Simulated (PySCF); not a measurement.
Intended: BBr2, doublet, geometry from GFN2-xTB, PBE0/6-31G in PySCF.

Input for PySCF:
```python
from pyscf import gto, scf, dft

mol = gto.M(
    atom='''
Br   -1.63869422   -0.06612092   -0.00149032
B    -0.00355302    0.82485754   -0.03150358
Br    1.63920179   -0.05171587    0.00599083
''',
    basis='6-31g',
    spin=1,
    verbose=4,
)

mf = dft.UKS(mol)
mf.xc = '25*HF + 0.75*PBE, PBE'
mf.kernel()
```

It wrote (shortened):

```
cycle= 8 E= -10020.774329552  delta_E= -0.0562  |g|= 0.763  |ddm|= 0.166
cycle= 9 E= -10020.6935970145  delta_E= 0.0807  |g|= 0.349  |ddm|= 0.265
cycle= 10 E= -10020.7049307319  delta_E= -0.0113  |g|= 0.21  |ddm|= 0.26
cycle= 11 E= -10020.7140676427  delta_E= -0.00914  |g|= 0.26  |ddm|= 0.0849
cycle= 12 E= -10020.7066440178  delta_E= 0.00742  |g|= 0.188  |ddm|= 0.0578
cycle= 13 E= -10020.7035628414  delta_E= 0.00308  |g|= 0.102  |ddm|= 0.0747
cycle= 14 E= -10020.7053082484  delta_E= -0.00175  |g|= 0.0943  |ddm|= 0.0432
cycle= 15 E= -10020.7053342414  delta_E= -2.6e-05  |g|= 0.0948  |ddm|= 0.00419
cycle= 16 E= -10020.7053217474  delta_E= 1.25e-05  |g|= 0.0941  |ddm|= 0.00611
cycle= 17 E= -10020.705560039  delta_E= -0.000238  |g|= 0.096  |ddm|= 0.00585
cycle= 18 E= -10020.7052547902  delta_E= 0.000305  |g|= 0.092  |ddm|= 0.00684
cycle= 19 E= -10020.7063692112  delta_E= -0.00111  |g|= 0.0662  |ddm|= 0.0372
cycle= 20 E= -10020.7080952792  delta_E= -0.00173  |g|= 0.0501  |ddm|= 0.0711
cycle= 21 E= -10020.7079561438  delta_E= 0.000139  |g|= 0.0483  |ddm|= 0.00771
cycle= 22 E= -10020.70807953  delta_E= -0.000123  |g|= 0.0548  |ddm|= 0.00678
cycle= 23 E= -10020.7077828396  delta_E= 0.000297  |g|= 0.0316  |ddm|= 0.0221
cycle= 24 E= -10020.7077620729  delta_E= 2.08e-05  |g|= 0.0214  |ddm|= 0.0199
cycle= 25 E= -10020.7077169349  delta_E= 4.51e-05  |g|= 0.0134  |ddm|= 0.0071
cycle= 26 E= -10020.7077269297  delta_E= -9.99e-06  |g|= 0.0143  |ddm|= 0.00262
cycle= 27 E= -10020.7077224694  delta_E= 4.46e-06  |g|= 0.0138  |ddm|= 0.00319
cycle= 28 E= -10020.7077082428  delta_E= 1.42e-05  |g|= 0.0106  |ddm|= 0.00259
cycle= 29 E= -10020.7076971615  delta_E= 1.11e-05  |g|= 0.00627  |ddm|= 0.00489
cycle= 30 E= -10020.7077026035  delta_E= -5.44e-06  |g|= 0.00673  |ddm|= 0.00213
cycle= 31 E= -10020.7076992199  delta_E= 3.38e-06  |g|= 0.00566  |ddm|= 0.00124
cycle= 32 E= -10020.7077010485  delta_E= -1.83e-06  |g|= 0.00576  |ddm|= 0.00112
cycle= 33 E= -10020.7076996049  delta_E= 1.44e-06  |g|= 0.00538  |ddm|= 0.000827
cycle= 34 E= -10020.7077006099  delta_E= -1e-06  |g|= 0.00555  |ddm|= 0.00051
cycle= 35 E= -10020.7076987941  delta_E= 1.82e-06  |g|= 0.00524  |ddm|= 0.00097
cycle= 36 E= -10020.7076989566  delta_E= -1.63e-07  |g|= 0.00528  |ddm|= 0.000168
cycle= 37 E= -10020.707698497  delta_E= 4.6e-07  |g|= 0.00518  |ddm|= 0.000628
cycle= 38 E= -10020.7076980294  delta_E= 4.68e-07  |g|= 0.00513  |ddm|= 0.000219
cycle= 39 E= -10020.7076994557  delta_E= -1.43e-06  |g|= 0.00559  |ddm|= 0.000691
cycle= 40 E= -10020.7076964899  delta_E= 2.97e-06  |g|= 0.00465  |ddm|= 0.00134
cycle= 41 E= -10020.7076991487  delta_E= -2.66e-06  |g|= 0.0042  |ddm|= 0.00191
cycle= 42 E= -10020.707699072  delta_E= 7.67e-08  |g|= 0.0042  |ddm|= 0.000325
cycle= 43 E= -10020.7076999878  delta_E= -9.16e-07  |g|= 0.00455  |ddm|= 0.000632
cycle= 44 E= -10020.7076991506  delta_E= 8.37e-07  |g|= 0.00416  |ddm|= 0.00119
cycle= 45 E= -10020.7076985874  delta_E= 5.63e-07  |g|= 0.0041  |ddm|= 0.00078
cycle= 46 E= -10020.7076987209  delta_E= -1.33e-07  |g|= 0.00418  |ddm|= 0.000355
cycle= 47 E= -10020.7076991785  delta_E= -4.58e-07  |g|= 0.00405  |ddm|= 0.000608
cycle= 48 E= -10020.7076988147  delta_E= 3.64e-07  |g|= 0.004  |ddm|= 0.000241
cycle= 49 E= -10020.7076991097  delta_E= -2.95e-07  |g|= 0.00414  |ddm|= 0.000549
cycle= 50 E= -10020.7076980752  delta_E= 1.03e-06  |g|= 0.00377  |ddm|= 0.00058
SCF not converged.
SCF energy = -10020.7076980752 after 50 cycles  <S^2> = 0.75094689  2S+1 = 2.0009467
```

Question: Why isn't this the intended calculation, and what should change?

Answer: Exact exchange was typed in per cent. The run doesn't converge: `SCF not converged.`. Mend: '0.25*HF + 0.75*PBE, PBE'.
```diff
 mf = dft.UKS(mol)
-mf.xc = '25*HF + 0.75*PBE, PBE'
+mf.xc = 'pbe0'
 mf.kernel()
```
The mended run converges to -5171.75116 Eh.
